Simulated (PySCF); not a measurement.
Cu(THT)(CN), C₅H₈CuNS (singlet state).
Structure used (PBE0-D3(BJ)/def2-SVP), in Å, numbered top down from 1:
```
atom  x, y, z in Å
Cu1    1.035   -1.099   -1.794
S2     1.054   -1.106    0.437
C3    -0.769   -1.154    0.760
C4    -1.163    0.254    1.197
C5    -0.232    1.236    0.495
C6     1.173    0.707    0.718
H7    -0.959   -1.915    1.528
H8    -1.269   -1.460   -0.169
H9    -2.222    0.446    0.968
H10   -1.041    0.351    2.288
H11   -0.449    1.264   -0.587
H12   -0.337    2.260    0.883
H13    1.925    1.119    0.031
H14    1.514    0.863    1.752
C15    0.909   -0.953   -3.643
N16    0.796   -0.846   -4.797
```

Computed with PySCF 2.14.0, density-fitted response routines, TDDFT CAM-B3LYP/def2-SVPD, vertical, gas phase, core orbitals frozen in the response.

```
state  E (eV)  E (kJ/mol)  λ (nm)       f     main configurations (H = HOMO, L = LUMO)
   S1    5.27         509   235.1   0.021                                    H→L (81%)
   S2    5.57         538   222.5   0.011                     H-1→L (69%), H-6→L (10%)
   S3    5.76         556   215.1   0.034         H→L+2 (34%), H-2→L (22%), H-4→L (8%)
   S4    5.80         559   213.9   0.017         H-2→L (29%), H→L+1 (12%), H→L+2 (9%)
   S5    5.95         575   208.2  0.0007        H-5→L (50%), H-4→L (19%), H-3→L (10%)
   S6    6.00         579   206.7  0.0038     H-2→L+2 (38%), H-2→L+1 (12%), H-4→L (8%)
   S7    6.01         580   206.3   0.015      H-4→L (34%), H-2→L+2 (12%), H→L+1 (11%)
   S8    6.10         589   203.2   0.045      H-1→L+2 (20%), H→L+1 (20%), H→L+2 (13%)
   S9    6.16         594   201.4   0.015        H-3→L (35%), H-8→L (12%), H→L+4 (10%)
  S10    6.24         602   198.8  0.0018  H-1→L+2 (23%), H-1→L+1 (16%), H-1→L+3 (12%)
  S11    6.35         613   195.3  0.0030   H-2→L+1 (24%), H-2→L+3 (15%), H-4→L+2 (9%)
  S12    6.39         616   194.1   0.121      H-1→L+1 (17%), H→L+2 (13%), H-2→L (11%)
  S13    6.43         620   192.9   0.015                 H-4→L+2 (34%), H-5→L+2 (18%)
  S14    6.46         623   192.0   0.048                 H-5→L+2 (40%), H-4→L+2 (18%)
  S15    6.58         635   188.3  0.0002  H-4→L+1 (25%), H-5→L+1 (19%), H-4→L+3 (13%)
```

Triplets, Tamm–Dancoff:

```csv
state,E (eV),λ (nm),"main configurations (H = HOMO, L = LUMO)"
T1,4.87,254.7,H→L (79%)
T2,5.26,235.6,"H→L+2 (63%), H→L+1 (9%)"
T3,5.31,233.6,"H-2→L (31%), H-1→L (13%), H-1→L+2 (8%)"
T4,5.36,231.5,"H-1→L (43%), H-3→L (10%)"
```

The lowest singlet comes at 235 nm (509 kJ/mol) in the ultraviolet; it is weak; its leading configuration is HOMO→LUMO (81%). The most intense listed level is S12 at 6.39 eV (194 nm, f = 0.121), 1.12 eV above S1. For S1 the Löwdin share of copper is 63% in HOMO and 23% in LUMO. The listed states span 1.31 eV, and the widest gap between neighbours is 0.30 eV (S1 to S2). Orbital energies (eV): HOMO-3 -9.69, HOMO-2 -9.08, HOMO-1 -9.02, HOMO -8.79, LUMO -0.12, LUMO+1 0.19, LUMO+2 0.43. Of the 15 states listed, 10 reach f = 0.01 and 1 stays under 0.0005. The vertical ionisation energy (ΔSCF) is 9.54 eV, 2.95 eV above S15. The window holds the lowest 15 singlets.

The TDDFT CAM-B3LYP/def2-SVPD run behind this (16 atoms in its input) took 8.8 min on one thread of Arm Neoverse V1, with a peak memory of 1.7 GiB. The host was shared, so the time is rough.
